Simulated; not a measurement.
```yaml
crystal:
  periodic: [false, false, false]
  atoms:
    - {symbol: C, position_ang: [-0.633692, -0.797368, 2.115421]}
    - {symbol: O, position_ang: [-0.767013, -0.646452, 0.974238]}
    - {symbol: W, position_ang: [-0.039292, 0.160413, -0.525515]}
    - {symbol: C, position_ang: [1.197604, -0.540550, -1.563614]}
    - {symbol: N, position_ang: [0.708442, 1.876445, 0.243541]}
    - {symbol: N, position_ang: [-1.421376, 0.685735, -1.885707]}
    - {symbol: H, position_ang: [-2.068339, -0.724024, 2.534160]}
    - {symbol: H, position_ang: [-0.209089, -1.966051, 2.743690]}
    - {symbol: H, position_ang: [0.000600, -0.501061, 2.308849]}
    - {symbol: H, position_ang: [1.639847, 0.339268, -2.534919]}
    - {symbol: H, position_ang: [0.839842, -1.536456, -2.085976]}
    - {symbol: H, position_ang: [1.880960, -0.646230, -1.226279]}
    - {symbol: H, position_ang: [0.700697, 2.873907, 0.139738]}
    - {symbol: H, position_ang: [-2.010250, 1.496046, -2.255014]}
basis:
  gaussian: {orbitals: def2-TZVP, point_charges: [{charge: 2.00, position_ang: [5.222, -0.183, 0.043]}]}
total_charge: -3
magnetization: {spin_polarized: true, initial_magnetization: 1}
hamiltonian: {xc: {name: BHLYP}}
output: {forces: true}
```

```sh
$ dft run in.yaml --threads 4 --pin off --events-out ev --progress --plain --max-ram 11315MiB
```

Output, abridged:

```
Functional definition: BHLYP
1772 factors; their error is unknown
mean field evaluation 1: about -9007.7976 eV, gradient 7.6e1 eV
mean field evaluation 2: about -8738.9752 eV, gradient 2.5e2 eV
mean field evaluation 4: about -9037.8347 eV, gradient 2.9e1 eV
mean field evaluation 8: about -9041.7659 eV, gradient 9.2e-1 eV
mean field evaluation 16: about -9041.8415 eV, gradient 4.3e-1 eV
mean field evaluation 32: about -9041.8462 eV, gradient 1.2e-2 eV
mean field -9041.84623975 eV, -332.2817205273 hartree, gradient 1.8e-6 eV, S^2 0.826042; 6 other end points of the search recorded, 0 dependent functions left out
reference -9041.84647206 eV, -332.2817290645 hartree; 30, 29 occupied and 213, 214 virtual orbitals, 1772 factors
Total energy: -9041.84647206 eV, -332.2817290645 hartree
Atom 0 at    -0.633692    -0.797368     2.115421 Å, force   -34.131791   -19.656471     0.008926 eV/Å
Atom 1 at    -0.767013    -0.646452     0.974238 Å, force    -2.733470    -1.754375    -9.880007 eV/Å
Atom 2 at    -0.039292     0.160413    -0.525515 Å, force    -6.656617    14.120540     1.499495 eV/Å
Atom 3 at     1.197604    -0.540550    -1.563614 Å, force   -17.864401    -1.414897   -18.380628 eV/Å
Atom 4 at     0.708442     1.876445     0.243541 Å, force     0.005902    -4.690746    -0.752304 eV/Å
Atom 5 at    -1.421376     0.685735    -1.885707 Å, force     1.242393    -1.213905     1.829950 eV/Å
Atom 6 at    -2.068339    -0.724024     2.534160 Å, force     3.764708     0.261409     0.704025 eV/Å
Atom 7 at    -0.209089    -1.966051     2.743690 Å, force    -1.333726     0.962100    -1.567114 eV/Å
Atom 8 at     0.000600    -0.501061     2.308849 Å, force    33.043187    18.091875    13.776147 eV/Å
Atom 9 at     1.639847     0.339268    -2.534919 Å, force    -0.547440    -1.624570     1.551742 eV/Å
Atom 10 at     0.839842    -1.536456    -2.085976 Å, force     0.745975     2.063807     0.794400 eV/Å
Atom 11 at     1.880960    -0.646230    -1.226279 Å, force    29.543962    -3.499465    10.691894 eV/Å
Atom 12 at     0.700697     2.873907     0.139738 Å, force    -0.624737     0.088307    -0.553641 eV/Å
Atom 13 at    -2.010250     1.496046    -2.255014 Å, force     1.554706    -1.418733     1.310957 eV/Å
Dipole moment:    -3.488011     0.573536    -0.058106 e Å
```

Q: Something in this input is off. What?

A: The charge is far from anything that the molecule holds. Self-consistency was reached. The result belongs to that input, not to the molecule as meant.
